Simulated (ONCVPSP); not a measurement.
Before and after: ONCV potential for astatine

ONCVPSP 4.0.1 input, shortened (lines: element, Z, core and valence counts, functional; n l f; lmax; l rc ep ncon nbas qcut; lloc lpopt rc5 dvloc0; l nproj debl; icmod fcfact rcfact), PBE, scalar-relativistic:

```
  At 85.00   10    5        4      upf
    1    0    2.00
    2    0    2.00
    2    1    6.00
    3    0    2.00
    3    1    6.00
    3    2   10.00
    4    0    2.00
    4    1    6.00
    4    2   10.00
    4    3   14.00
    5    0    2.00
    5    1    6.00
    5    2   10.00
    6    0    1.75
    6    1    5.25
    2
    0    1.50    0.00    4    8    7.40
    1    1.20    0.00    5   10   13.20
    2    1.10    0.00    3    6    9.60
    4    3    1.05    0.00
    0    2    2.20
    1    2    0.70
    2    2    2.70
    3    2.00    1.40
```

Change: core correction Teter function, fcfact 7.7, rcfact 1.4.

Cutoffs: the cutoffs (Ha) at which the residual kinetic energy of the hardest occupied pseudo-wave falls to 1 and 0.1 mHa per electron; they do not see the model core or the augmentation charge, which bear on the density cutoff. Errors are all-electron minus pseudo energies relative to the spin-unpolarised reference configuration.

Q: How do hardness, ghosts and transferability respond?

A: The potential gets neither clearly harder nor softer (64 Ha and 73 Ha → 64 Ha and 73 Ha); the errors of the 4 common tests hardly move; neither file shows a bound ghost. A model core, the more so a compact one, raises the density cutoff, which this test does not measure.

| quantity | base | changed |
| --- | --- | --- |
| cutoff, loose | 64 Ha | 64 Ha |
| cutoff, tight | 73 Ha | 73 Ha |
| bound ghosts | none | none |
| GHOST(+) flags under 300 eV | none | none |
| error for 5s2 5p6 5d10 6s2 6p5, meV [ΔE -3.19 eV] | +0.3 | +0.2 |
| error for 5s2 5p6 5d10 6s2 6p4, meV [ΔE 7.30 eV] | -3.9 | -4.1 |
| error for 5s2 5p6 5d10 6s2 6p3, meV [ΔE 26.00 eV] | -12 | -12 |
| error for 5s2 5p6 5d10 6s2 6p2, meV [ΔE 53.63 eV] | -24 | -25 |
| s: phases at 1.53 bohr within 0.05 rad from the reference energy up to (Ha; the scan ends near 5) | to the end of the scan | to the end of the scan |
| p: phases at 1.22 bohr within 0.05 rad from the reference energy up to (Ha; the scan ends near 5) | to the end of the scan | to the end of the scan |
| d: phases at 1.12 bohr within 0.05 rad from the reference energy up to (Ha; the scan ends near 5) | to the end of the scan | to the end of the scan |
| rms error of d²Exc/dni dnj with the model core, mHa | 1.69 | 3.23 |

Timing: of two timed runs behind this, the shorter needed 4.2 s of wall time and the longer 4.3 s, on one thread (processor not recorded).
